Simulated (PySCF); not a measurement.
[Fe(NCS)4]2- holds Fe(II), d6, at total charge -2. The structure is a PBE0-D3(BJ)/def2-SVP, IEF-PCM water geometry optimised for multiplicity 5; coordination tetrahedral, point group C1, metal–donor distances 2.00 Å.

```
13

Fe    0.0000    0.0000    0.0000
N     1.1296    1.1260    1.2123
C     1.7901    1.7844    1.9374
S     2.6963    2.6886    2.9296
N     1.1329   -1.1276   -1.2058
C     1.7987   -1.7902   -1.9220
S     2.7141   -2.6983   -2.9020
N    -1.1300   -1.1250    1.2130
C    -1.8020   -1.7743    1.9358
S    -2.7267   -2.6649    2.9231
N    -1.1320    1.1288   -1.2053
C    -1.7964    1.8017   -1.9133
S    -2.7090    2.7248   -2.8817
```

Method (PySCF 2.14, density fitting): CASSCF(6,5) with orbitals averaged over the states of highest spin, strongly contracted NEVPT2 on the averaged canonical orbitals; basis x2c-TZVPall on the metal, x2c-SVPall elsewhere; spin-free X2C; IEF-PCM water; spin-orbit coupling by state interaction with the mean-field operator over all roots.

Problem. What is the ground state?

Solution. 5E-like (S = 2, orbital degeneracy 1), with 3.0 electrons in the lower (e-type) set and 3.0 in the upper (t2-type) set, by NEVPT2; the next part of the same split term lies only 269 cm⁻¹ higher, which doesn't decide their order.

Problem. Where do the spin-allowed transitions within the shell lie?

Solution. By NEVPT2: 5E-like at 269 cm⁻¹; 5T2-like at 4206 cm⁻¹; 5T2-like at 5192 cm⁻¹; 5T2-like at 5244 cm⁻¹. The strongest, at 5244 cm⁻¹, has f = 9.4e-05.

Problem. Which is the lowest state of another spin?

Solution. 3T1-like at 16831 cm⁻¹ by NEVPT2; CASSCF alone puts it at 19378 cm⁻¹ above the same ground state.

Problem. Give the fitted ligand-field and repulsion parameters.

Solution. At CASSCF level (the NEVPT2 levels don't fit a ligand-field model well): orbital energies 0, 288, 3729, 4614, 4662 cm⁻¹; 10Dq = 4191 cm⁻¹ (difference of the means of the two sets); B = 1121 cm⁻¹; C = 4214 cm⁻¹; B over its free-ion value at the same level 0.949; rms of the fit 96 cm⁻¹; ζ = 402 cm⁻¹ (free ion 412).

Problem. What magnetic behaviour follows?

Solution. The ground multiplet follows a spin Hamiltonian with S = 2, g = 2.036, 2.043, 2.174, D = -9.54 cm⁻¹, E/|D| = 0.02 (spin-orbit part alone); the lowest levels hold 99 % of the spin-free ground state. μeff is 5.16 μB at 300 K and 4.77 μB at 10 K; the spin-only value is 4.90 μB.

5E-like (269 cm⁻¹) lies within 300 cm⁻¹ of 5E-like at NEVPT2 level, inside the method's error: they are parts of one split term, whose order is undecided, and g values and low-temperature moments can hang on it. NEVPT2 lifts 5T2-like from 3710 to 4206 cm⁻¹; on the d shell alone such lifts tend to overshoot. Gaps between spin states lean to high spin in this active space.

The job took 46 s on one thread of Arm Neoverse V1 (shared host), with 232 basis functions and a peak of 1.2 GiB, launched as `OMP_NUM_THREADS=1 python lf_run.py task.json out`.
